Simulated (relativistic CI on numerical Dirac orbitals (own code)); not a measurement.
**Calculated levels, Cm⁴⁹⁺**

Computed by Dirac-Coulomb-Breit CI, orbitals from a KLI potential per configuration, a model potential for QED, unscaled Slater integrals (own radial code, finite nucleus).

Configuration list (outside the closed core [Ar] 3d10): 4s2.4p6.4d10.4f, 4s2.4p6.4d9.4f2, 4s2.4p5.4d10.4f2, 4s2.4p6.4d10.5s, 4s2.4p6.4d10.5p, 4s.4p6.4d10.4f2, 4s2.4p6.4d9.4f.5s, 4s2.4p6.4d10.5d, 4s2.4p6.4d10.5f, 4s2.4p6.4d9.4f.5p, 4s2.4p6.4d10.5g, 4s2.4p6.4d10.6s, 4s2.4p5.4d10.4f.5s, 4s2.4p6.4d10.6p, 4s2.4p6.4d9.4f.5f, 4s2.4p6.4d10.6d, 4s2.4p6.4d10.6f, 4s.4p6.4d10.5s2, 4s2.4p6.4d10.7s, 4s2.4p6.4d10.7p, 4s.4p6.4d10.4f.5p, 4s.4p6.4d10.5p2, 4s2.4p6.4d10.8s, 4p6.4d10.4f3, 4p6.4d9.4f4, 4p5.4d10.4f4, 4p6.4d9.4f3.5s. Double excitations out of closed p, d and f shells are left out; levels of such configurations are missing from the list, as are those of other unlisted configurations, and high levels can miss mixing partners. These lack a partner that the ground configuration has and come out too high: 4s2.4p6.4d9.4f.5p, 4s2.4p5.4d10.4f.5s, 4s2.4p6.4d9.4f.5f.

The lowest level is 4s2.4p6.4d10.4f 2F°_5/2, with 100 % of that term; Hund's rules for 4s2.4p6.4d10.4f give 2F° with J = 5/2, in agreement.

| No. | Configuration | Term | J | E (cm⁻¹) | % | Next component (%) | Lifetime (s) |
| --- | --- | --- | --- | --- | --- | --- | --- |
| 1 | 4s2.4p6.4d10.4f | 2F° | 5/2 | 0 | 100 |  |  |
| 2 | 4s2.4p6.4d10.4f | 2F° | 7/2 | 158462 | 100 |  | 2.19e-05 |
| 3 | 4d9.4f2(3H) | 4F | 3/2 | 2446039 | 87 | 10 2D | 5.92e-10 |
| 4 | 4d9.4f2(3H) | 4F | 5/2 | 2446970 | 39 | 30 4G | 1.42e-09 |
| 5 | 4d9.4f2(3H) | 4G | 7/2 | 2476158 | 36 | 22 2F | 7.79e-10 |
| 6 | 4d9.4f2(3H) | 2K | 13/2 | 2495031 | 45 | 33 4K | 6.76e+00 |
| 7 | 4d9.4f2(3H) | 4H | 9/2 | 2510839 | 33 | 24 2G | 1.43e-08 |
| 8 | 4d9.4f2(3F) | 4F | 5/2 | 2519567 | 24 | 23 2D | 3.57e-09 |
| 9 | 4d9.4f2(3H) | 4I | 11/2 | 2526961 | 31 | 26 2I | 3.22e-03 |
| 10 | 4d9.4f2(3F) | 4D | 3/2 | 2549449 | 38 | 19 4F | 9.10e-10 |
| 11 | 4d9.4f2(3F) | 4G | 7/2 | 2554596 | 34 | 22 2F | 7.68e-09 |
| 12 | 4d9.4f2(3F) | 4P | 1/2 | 2571048 | 57 | 24 4D | 7.62e-05 |
| 13 | 4d9.4f2(3F) | 2H | 9/2 | 2582829 | 29 | 26 4H | 1.57e-07 |
| 14 | 4d9.4f2(3H) | 4F | 7/2 | 2595223 | 41 | 25 4D | 5.35e-09 |
| 15 | 4d9.4f2(3F) | 4F | 9/2 | 2621575 | 45 | 35 4G | 2.67e-10 |
| 16 | 4d9.4f2(3H) | 4K | 15/2 | 2625858 | 71 | 24 2K | 1.99e-05 |
| 17 | 4d9.4f2(3H) | 4F | 5/2 | 2627806 | 45 | 36 2F | 7.79e-11 |
| 18 | 4d9.4f2(3F) | 4H | 11/2 | 2644207 | 50 | 33 4G | 2.54e-05 |
| 19 | 4d9.4f2(1I) | 2G | 7/2 | 2646552 | 37 | 34 4D | 3.63e-10 |
| 20 | 4d9.4f2(3F) | 4H | 13/2 | 2655950 | 40 | 32 2I | 4.32e-05 |
| 21 | 4d9.4f2(3P) | 4D | 5/2 | 2662395 | 27 | 21 2F | 2.54e-10 |
| 22 | 4d9.4f2(3H) | 2H | 9/2 | 2670827 | 45 | 30 2G | 4.66e-07 |
| 23 | 4d9.4f2(1I) | 2L | 17/2 | 2672580 | 61 | 39 4K | 1.04e-03 |
| 24 | 4d9.4f2(3F) | 4D | 5/2 | 2678168 | 35 | 19 2F | 5.70e-10 |
| 25 | 4d9.4f2(3H) | 4I | 13/2 | 2680598 | 41 | 26 2K | 1.44e-05 |
| 26 | 4d9.4f2(3H) | 4G | 9/2 | 2684408 | 50 | 21 2H | 7.81e-09 |
| 27 | 4d9.4f2(1G) | 2H | 11/2 | 2684580 | 33 | 26 2I | 1.96e-05 |
| 28 | 4d9.4f2(1G) | 2D | 3/2 | 2684932 | 61 | 15 2P | 2.48e-10 |
| 29 | 4d9.4f2(3F) | 2G | 7/2 | 2688318 | 30 | 28 2F | 2.22e-10 |
| 30 | 4d9.4f2(3F) | 4D | 1/2 | 2694921 | 44 | 39 2P | 3.00e-06 |
| 31 | 4d9.4f2(3F) | 4P | 3/2 | 2720277 | 40 | 33 2D | 6.70e-11 |
| 32 | 4d9.4f2(3F) | 4H | 11/2 | 2724127 | 56 | 17 2H | 1.46e-05 |
| 33 | 4d9.4f2(1I) | 2H | 9/2 | 2739600 | 39 | 38 2G | 6.61e-10 |
| 34 | 4d9.4f2(3P) | 4D | 7/2 | 2739975 | 33 | 27 2G | 2.08e-10 |
| 35 | 4d9.4f2(3H) | 4I | 15/2 | 2760385 | 46 | 45 2K | 9.73e-05 |
| 36 | 4d9.4f2(1D) | 2D | 5/2 | 2765283 | 35 | 21 2F | 3.22e-11 |
| 37 | 4d9.4f2(1I) | 2I | 13/2 | 2773623 | 54 | 32 4H | 4.88e-05 |
| 38 | 4d9.4f2(3P) | 4F | 9/2 | 2777275 | 40 | 31 2G | 3.22e-07 |
| 39 | 4d9.4f2(3H) | 2H | 11/2 | 2782487 | 49 | 25 2I | 1.76e-05 |
| 40 | 4d9.4f2(3H) | 4K | 17/2 | 2787564 | 61 | 39 2L | 1.42e-05 |
| 41 | 4d9.4f2(3P) | 4F | 7/2 | 2790170 | 39 | 36 2F | 2.10e-10 |
| 42 | 4d9.4f2(3H) | 4G | 5/2 | 2800845 | 38 | 26 2D | 2.09e-12 |
| 43 | 4d9.4f2(3P) | 2P | 3/2 | 2802412 | 31 | 24 4D | 2.63e-08 |
| 44 | 4d9.4f2(3P) | 2P | 1/2 | 2802736 | 43 | 26 4P | 8.24e-06 |
| 45 | 4d9.4f2(3H) | 2F | 7/2 | 2806691 | 47 | 23 4F | 2.14e-10 |

Energies count from the lowest computed level; ° marks odd parity; lifetimes are radiative, by E1, M1, E2, M2, E3 decay to levels of this space only. Percentages are summed over parent terms; the parents shown are those of the largest component, closed shells are left out there.

The mean weight of the leading LS term, summed over parents, in these 45 levels is 46 %, and that of the leading jj configuration (from the same eigenvectors) 91 %, so jj coupling describes them better and the LS labels are nominal.

At this charge energies of transitions that change n are usually good to better than 1 %, and those within a shell (Δn = 0) to a few per cent.

LS names give the leading component of a level, which can be under half, so a name can repeat, a term be missing and a line seem to break the LS rules.

Cost: the run behind this took 3.9 s of wall time on one thread of Intel Xeon Platinum 8375C (Ice Lake). The host was shared, so the time is rough.
